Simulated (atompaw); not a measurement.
## Plane-wave convergence, PAW (atompaw) potential for selenium

atompaw 4.2.0.5 input, output lines left out:

```
Se 34
GGA-PBE scalarrelativistic loggrid 1500 logderivrange -18 5 576
4 4 3 0 0 0
4 1 3.5
0 0 0
c
c
v
v
c
v
v
v
2
0.85 0.75 0.80 0.50
n
n
y
1.05
n
custom rrkj gramschmidtortho sinc
bessel
0.85
0.85
0.65
0.85
0.75
0.75
```

The pseudo-atom Hamiltonian at the reference potential is diagonalised in spherical Bessel functions j_l(qr) that vanish at 20 bohr, with q² up to the cutoff. All-electron valence levels (Ry): 3s -16.0609, 4s -1.6094, 3p -11.6118, 4p -0.7931, 3d -4.2721.

**Question.** How do the lowest levels (Ry) of each channel move with the cutoff, and are there ghosts?

**Answer.**

| cutoff (Ry) | s #1 | s #2 | s #3 | p #1 | p #2 | p #3 | d #1 | d #2 | f #1 | f #2 | Σ f·Δε (mRy) |
| --- | --- | --- | --- | --- | --- | --- | --- | --- | --- | --- | --- |
| 8 | -10.4478 | -0.7976 | -0.1130 | -2.8870 | -0.1953 | -0.0226 | -0.0839 | 0.0088 | 0.0375 | 0.1492 | 109174.0 |
| 18 | -14.1872 | -1.2363 | -0.1598 | -6.4162 | -0.3753 | -0.0501 | -0.1773 | -0.0089 | 0.0375 | 0.1492 | 78078.1 |
| 35 | -15.6733 | -1.4753 | -0.1838 | -9.6847 | -0.5696 | -0.0699 | -0.4897 | -0.0239 | 0.0375 | 0.1492 | 51213.3 |
| 55 | -16.0173 | -1.5652 | -0.1928 | -10.7999 | -0.6606 | -0.0780 | -1.3533 | -0.0362 | 0.0375 | 0.1492 | 34699.1 |
| 90 | -16.0600 | -1.6031 | -0.1968 | -11.3569 | -0.7364 | -0.0844 | -3.1925 | -0.0486 | 0.0375 | 0.1492 | 12538.6 |
| 140 | -16.0607 | -1.6092 | -0.1975 | -11.5808 | -0.7874 | -0.0887 | -4.1858 | -0.0544 | 0.0375 | 0.1492 | 1070.9 |
| 230 | -16.0610 | -1.6093 | -0.1976 | -11.6110 | -0.7928 | -0.0891 | -4.2695 | -0.0551 | 0.0375 | 0.1492 | 32.1 |
| 400 | -16.0611 | -1.6093 | -0.1976 | -11.6120 | -0.7930 | -0.0891 | -4.2720 | -0.0551 | 0.0375 | 0.1492 | 0.0 |

Result: no extra level below or beside the all-electron valence levels (s, p, d, f tested); 10 mRy is reached at 300 Ry and 1 mRy at over 300 Ry.

The atompaw run behind this took 4.8 s (wall time) on one thread (processor not recorded).
